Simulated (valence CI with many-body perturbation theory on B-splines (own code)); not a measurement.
# E1 transitions of Sg XCII

Calculated by configuration interaction combined with many-body perturbation theory (CI+MBPT): five valence electrons over a frozen Dirac-Fock core [Ne], a basis of 11 s, 11 p, 10 d, 8 f, 5 g, 2 h functions for each j, with the one-electron correlation potential Σ1, the two-electron term Σ2, the three-electron term Σ3, Breit, model QED; selected CI, second order for the rest, scaled by the run's own slope (own B-spline code, finite nucleus).

The last digits are not significant, and no measured levels were compared; by estimate large intervals hold to a few tenths of a per cent, small ones and those within an open d or f shell to about a per cent. Among the levels kept, up to 3800 cm⁻¹ of a level comes from second order outside the variational space, and about a tenth of that is noise between levels of different J, which matters for small intervals.

Lines 51 to 100 of 573 in falling wavelength, among levels below 5739.7 eV, chosen from the strongest by gf and those to the six lowest levels. Wavelengths and rates use the calculated energies. Electric multipoles are in the length gauge, E1 and E2 with the static RPA response of the core. Weak lines are less certain than strong ones. Lines between different terms over intervals too small for the method are left out, as are lines whose strength nearly cancels. Where a level lies close to another of its J and parity, the split of strength between their lines is uncertain. The highest levels of a list are the least certain.

Levels are named by their leading jj configuration (3d3/2^4 stands for four electrons in 3d with j = 3/2), which in mixed levels can hold well under half, so a name can repeat and another be missing. Letters in brackets count levels of one name in rising energy.

```
λ vac (nm)                               Upper                               Lower   A (s⁻¹)  S (a.u.)
     3.367       (3p1/2^2 3p3/2^2 3d3/2) J=7/2      (3s 3p1/2 3p3/2^2 3d3/2) J=9/2  1.75e+11  2.64e-02
     3.351  (3s^2 3p1/2 3p3/2 3d3/2) J=1/2 [b]          (3s^2 3p1/2 3p3/2^2) J=3/2  1.50e+10  5.57e-04
     3.332  (3s^2 3p1/2 3p3/2 3d3/2) J=3/2 [b]          (3s^2 3p1/2 3p3/2^2) J=3/2  1.07e+09  7.84e-05
     3.313       (3p1/2^2 3p3/2 3d3/2^2) J=3/2  (3s 3p1/2 3p3/2 3d3/2^2) J=5/2 [a]  1.23e+11  8.83e-03
     3.089       (3p1/2^2 3p3/2^2 3d3/2) J=5/2  (3s 3p1/2 3p3/2^2 3d3/2) J=7/2 [a]  8.44e+10  7.36e-03
     2.984  (3s^2 3p1/2 3p3/2 3d3/2) J=1/2 [c]          (3s^2 3p1/2 3p3/2^2) J=1/2  1.00e+10  2.63e-04
     2.979  (3s^2 3p1/2 3p3/2 3d3/2) J=5/2 [b]          (3s^2 3p1/2 3p3/2^2) J=5/2  8.91e+09  6.97e-04
     2.927  (3s^2 3p1/2 3p3/2 3d3/2) J=3/2 [c]          (3s^2 3p1/2 3p3/2^2) J=1/2  3.92e+09  1.94e-04
     2.870  (3s^2 3p1/2 3p3/2 3d3/2) J=5/2 [b]          (3s^2 3p1/2 3p3/2^2) J=3/2  2.07e+09  1.45e-04
     2.759  (3s^2 3p1/2 3p3/2 3d3/2) J=3/2 [c]          (3s^2 3p1/2 3p3/2^2) J=5/2  1.95e+10  8.08e-04
     2.713  (3s^2 3p1/2 3p3/2 3d3/2) J=1/2 [c]          (3s^2 3p1/2 3p3/2^2) J=3/2  2.08e+10  4.10e-04
     2.666  (3s^2 3p1/2 3p3/2 3d3/2) J=3/2 [c]          (3s^2 3p1/2 3p3/2^2) J=3/2  2.39e+09  8.93e-05
     1.733          (3s 3p1/2^2 3d5/2^2) J=7/2  (3s^2 3p1/2 3d3/2 3d5/2) J=5/2 [c]  5.12e+11  1.05e-02
     1.621  (3s^2 3p1/2 3p3/2 3d5/2) J=3/2 [a]          (3s^2 3p1/2 3p3/2^2) J=1/2  1.25e+10  1.05e-04
     1.613  (3s^2 3p1/2 3p3/2 3d5/2) J=7/2 [a]          (3s^2 3p1/2 3p3/2^2) J=5/2  6.57e+09  1.09e-04
     1.610          (3s 3p1/2^2 3d5/2^2) J=9/2  (3s^2 3p1/2 3d3/2 3d5/2) J=7/2 [a]  2.30e+11  4.74e-03
     1.602  (3s 3p1/2^2 3d3/2 3d5/2) J=7/2 [b]  (3s 3p1/2^2 3p3/2 3d3/2) J=5/2 [b]  1.09e+12  1.78e-02
     1.582          (3s^2 3p3/2^2 3d5/2) J=1/2                (3s^2 3p3/2^3) J=3/2  9.91e+11  3.87e-03
     1.582          (3s 3p1/2^2 3d5/2^2) J=5/2  (3s 3p1/2^2 3p3/2 3d5/2) J=3/2 [b]  6.33e+11  7.42e-03
     1.579          (3s 3p1/2^2 3d5/2^2) J=9/2  (3s 3p1/2^2 3p3/2 3d5/2) J=7/2 [b]  4.11e+11  7.98e-03
     1.578          (3s^2 3p1/2 3d5/2^2) J=3/2      (3s^2 3p1/2 3p3/2 3d5/2) J=1/2  1.05e+12  8.16e-03
     1.568  (3s^2 3p1/2 3p3/2 3d5/2) J=3/2 [a]          (3s^2 3p1/2 3p3/2^2) J=5/2  1.60e+11  1.21e-03
     1.565  (3s^2 3p3/2 3d3/2 3d5/2) J=3/2 [a]          (3s^2 3p3/2^2 3d3/2) J=1/2  6.12e+11  4.63e-03
     1.565          (3s^2 3p1/2 3d5/2^2) J=9/2  (3s^2 3p1/2 3p3/2 3d5/2) J=7/2 [b]  3.04e+12  5.76e-02
     1.564          (3s 3p1/2^2 3d5/2^2) J=7/2  (3s^2 3p1/2 3d3/2 3d5/2) J=5/2 [b]  1.40e+12  2.12e-02
     1.564          (3s^2 3p1/2 3d5/2^2) J=7/2  (3s^2 3p1/2 3p3/2 3d5/2) J=5/2 [b]  3.16e+12  4.78e-02
     1.564          (3s^2 3p1/2 3d5/2^2) J=5/2  (3s^2 3p1/2 3p3/2 3d5/2) J=3/2 [b]  1.21e+12  1.37e-02
     1.557  (3s^2 3p3/2 3d3/2 3d5/2) J=9/2 [a]          (3s^2 3p3/2^2 3d3/2) J=7/2  4.59e+11  8.54e-03
     1.557  (3s^2 3p1/2 3p3/2 3d5/2) J=5/2 [a]          (3s^2 3p1/2 3p3/2^2) J=5/2  1.01e+12  1.12e-02
     1.551  (3s^2 3p1/2 3d3/2 3d5/2) J=7/2 [a]      (3s^2 3p1/2 3p3/2 3d3/2) J=7/2  4.63e+11  6.81e-03
     1.549  (3s^2 3p3/2 3d3/2 3d5/2) J=3/2 [a]      (3s^2 3p3/2^2 3d3/2) J=3/2 [a]  6.00e+11  4.41e-03
     1.548  (3s 3p1/2^2 3p3/2 3d5/2) J=3/2 [a]  (3s^2 3p1/2 3p3/2 3d3/2) J=3/2 [a]  6.16e+11  4.51e-03
     1.547  (3s 3p1/2^2 3d3/2 3d5/2) J=7/2 [a]      (3s 3p1/2^2 3p3/2 3d3/2) J=7/2  2.34e+11  3.43e-03
     1.547  (3s^2 3p1/2 3d3/2 3d5/2) J=5/2 [c]  (3s^2 3p1/2 3p3/2 3d3/2) J=3/2 [c]  2.15e+12  2.35e-02
     1.546  (3s 3p1/2 3p3/2^2 3d5/2) J=3/2 [b]            (3s 3p1/2 3p3/2^3) J=5/2  1.09e+12  7.98e-03
     1.546  (3s^2 3p3/2 3d3/2 3d5/2) J=1/2 [a]          (3s^2 3p3/2^2 3d3/2) J=1/2  9.53e+11  3.47e-03
     1.545  (3s 3p1/2 3p3/2^2 3d5/2) J=3/2 [c]        (3s 3p1/2 3p3/2^3) J=3/2 [b]  4.65e+11  3.38e-03
     1.542          (3s 3p1/2^2 3d5/2^2) J=9/2  (3s 3p1/2^2 3p3/2 3d5/2) J=7/2 [a]  2.20e+12  3.99e-02
     1.542          (3s 3p1/2^2 3d5/2^2) J=3/2  (3s 3p1/2^2 3p3/2 3d5/2) J=3/2 [b]  5.80e+11  4.20e-03
     1.541  (3s 3p1/2^2 3d3/2 3d5/2) J=3/2 [b]  (3s 3p1/2^2 3p3/2 3d3/2) J=1/2 [b]  5.84e+11  4.22e-03
     1.537  (3s^2 3p1/2 3p3/2 3d5/2) J=3/2 [a]          (3s^2 3p1/2 3p3/2^2) J=3/2  1.40e+12  1.00e-02
     1.536          (3s 3p1/2^2 3d5/2^2) J=3/2      (3s 3p1/2^2 3p3/2 3d5/2) J=1/2  8.59e+11  6.15e-03
     1.536          (3s 3p1/2^2 3d5/2^2) J=7/2  (3s^2 3p1/2 3d3/2 3d5/2) J=5/2 [a]  8.29e+11  1.18e-02
     1.535          (3s^2 3p1/2 3d5/2^2) J=5/2  (3s^2 3p1/2 3p3/2 3d5/2) J=7/2 [b]  6.18e+11  6.62e-03
     1.535  (3s^2 3p3/2 3d3/2 3d5/2) J=5/2 [a]          (3s^2 3p3/2^2 3d3/2) J=5/2  8.37e+11  8.96e-03
     1.534  (3s^2 3p3/2 3d3/2 3d5/2) J=5/2 [c]      (3s^2 3p3/2^2 3d3/2) J=3/2 [b]  3.30e+11  3.52e-03
     1.534  (3s^2 3p3/2 3d3/2 3d5/2) J=5/2 [b]          (3s^2 3p3/2^2 3d3/2) J=5/2  3.28e+11  3.51e-03
     1.533  (3s 3p1/2 3p3/2^2 3d5/2) J=3/2 [c]            (3s 3p1/2 3p3/2^3) J=1/2  6.58e+11  4.68e-03
     1.528  (3s 3p1/2^2 3d3/2 3d5/2) J=5/2 [b]  (3s 3p1/2^2 3p3/2 3d3/2) J=3/2 [b]  1.00e+12  1.06e-02
     1.528  (3s^2 3p3/2 3d3/2 3d5/2) J=3/2 [b]      (3s^2 3p3/2^2 3d3/2) J=3/2 [b]  1.58e+12  1.11e-02
```

The calculation behind this needed 2.5 min of wall time on one thread of Arm Neoverse V2. The host was shared, so the time is rough.
